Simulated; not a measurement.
Reactions of GeH6O3Si, SMILES `O[SiH2][O][GeH2][OH]`.

Computed with an electronic-structure code on PBE0-D4/def2-TZVP structures; ΔE is electronic, products minus reactants. CCSD(T)/CBS adds triple-zeta CCSD(T) − MP2 to the extrapolated MP2 energy (def2 sets, frozen cores). This one scheme is used for every species, atoms too. Open shells (•) are unrestricted, without spin–orbit coupling. For Ge outer-core shells are correlated without core-valence functions, so the limit isn't a true one: a few kJ/mol of doubt a bond, and 10 to 20 or more in all where bonds break to atoms. Scalar relativity is left out up to krypton. One conformer a species, not always the lowest.

```tsv
reaction	CCSD(T)/CBS(def2) (kcal/mol)
`O[SiH2][O][GeH2][OH]` + `CO[SiH2]N` → `CO[SiH2]N[SiH2]O` + `[OH][GeH2][OH]`	13.3
`O[SiH2][O][GeH2][OH]` + `O[SiH](O)O` → `[OH][GeH2][O][SiH](O)O` + `O[SiH2]O`	-2.2
`O[SiH2][O][GeH2][OH]` → `[OH][GeH2][OH]` + `O[SiH]`	75.3
`O[SiH2][O][GeH2][OH]` → `[OH][GeH2]`• + `[O][SiH2]O`•	118.3
`O[SiH2][O][GeH2][OH]` + `NCF` → `[OH][GeH2][NH]CF` + `O[SiH2]O`	?
`O[SiH2][O][GeH2][OH]` + H• → `O[SiH][O][GeH2][OH]`• + H₂	-11.2
`O[SiH2][O][GeH2][OH]` + `[CH3][Al]([OH])[SiH3]` → `[CH3][Al]([OH])[SiH2]O` + `[OH][GeH2][O][SiH3]`	10.9
`O[SiH2][O][GeH2][OH]` + `CO[SiH2]S` → `CO[SiH2]S[SiH2]O` + `[OH][GeH2][OH]`	?
`O[SiH2][O][GeH2][OH]` + `O[Si](O)(O)O` → `O[SiH2]O[Si](O)(O)O` + `[OH][GeH2][OH]`	-0.8
`O[SiH2][O][GeH2][OH]` + `NBO` → `OBN[SiH2]O` + `[OH][GeH2][OH]`	?
```

Fill in the missing values. (Estimate.)

Computed: `O[SiH2][O][GeH2][OH]` + `NCF` → `[OH][GeH2][NH]CF` + `O[SiH2]O`: +8.2 kcal/mol; `O[SiH2][O][GeH2][OH]` + `CO[SiH2]S` → `CO[SiH2]S[SiH2]O` + `[OH][GeH2][OH]`: +9.7 kcal/mol; `O[SiH2][O][GeH2][OH]` + `NBO` → `OBN[SiH2]O` + `[OH][GeH2][OH]`: +17.7 kcal/mol.

Largest T1 diagnostic: 0.019, for `[O][SiH2]O`•.

Wall times of runs on species here (2 to 15 atoms): PBE0-D4/def2-TZVP relaxation (23 runs), 0.15 to 97 s each on 2 to 4 threads, plus one NVIDIA H100 GPU for 8 of the runs; PBE0-D4/def2-TZVP vibrational analysis (14 runs), 0.15 s to 4.1 min each on 2 to 4 threads, plus one NVIDIA H100 GPU for one of the runs. They ran on various AMD EPYC, Arm Neoverse and Intel Xeon processors (where recorded). Some hosts and some GPUs were shared, and the program was a development build.
